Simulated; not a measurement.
Compare A (`CB[SiH2]Cl`) with its isomer B (`B[SiH](C)Cl`).

Program: an electronic-structure code. Geometries: PBE0-D4/def2-TZVP. ΔE: electronic, gas phase. CCSD(T)/CBS is the MP2 limit (def2-TZVPP, def2-QZVPP) plus CCSD(T) − MP2 in def2-TZVPP, frozen cores. Functionals use def2-TZVPP. B3LYP here is the variant with VWN-RPA as its local correlation; programs differ in this. Each species was taken in one conformer, which may not be the lowest.

(1) Which is lower in electronic energy at CCSD(T)/CBS, and by how much? (Best estimate.)

(2) Give E(B) − E(A) in kcal/mol with B3LYP-D4, CCSD/def2-TZVPP, MP2/def2-TZVPP, CCSD(T)/def2-SVP, B2PLYP, LDA (SPW92), HF/def2-TZVPP. (Estimate.)

(3) Does the order hold for the free energy at 298.15 K (harmonic terms from PBE0-D4)? (An estimate is asked.)

Largest T1 diagnostic: 0.010.

## Answers

(1) Computed: A, by 1.2 kcal/mol.

(2) Computed: B3LYP-D4 1.8, CCSD/def2-TZVPP 1.4, MP2/def2-TZVPP 0.8, CCSD(T)/def2-SVP 3.2, B2PLYP 1.8, LDA (SPW92) 3.6, HF/def2-TZVPP 1.6. None reverses the order clearly.

(3) The program gave: Yes: G(B) − G(A) = +2.0 kcal/mol, for one conformer each. Modes under 60 cm⁻¹, often nearly free rotors, make the harmonic entropy too high.

Leaving LDA and LC-ωPBE aside and taking each functional with its dispersion term where it has one, the values, not all of them listed here, spread over 1.0 kcal/mol, from BHLYP-D4 to B97M-V. At CCSD(T), def2-SVP lies +2.0 kcal/mol from the extrapolated value and def2-TZVPP +0.1 kcal/mol.

Wall-clock times of runs on species here (10 atoms): CCSD(T)/def2-SVP single point (2 runs), 3.7 to 4 s each; BHLYP-D4/def2-TZVPP single point (2 runs), 4.3 to 4.8 s each; MP2/def2-QZVPP single point (2 runs), 27 to 30 s each; PBE0-D4/def2-TZVP vibrational analysis (2 runs), 2.7 to 3 min each. They ran on 2 threads of Arm Neoverse V1 or Arm Neoverse V2. The hosts were shared with other jobs. The program was a development build.
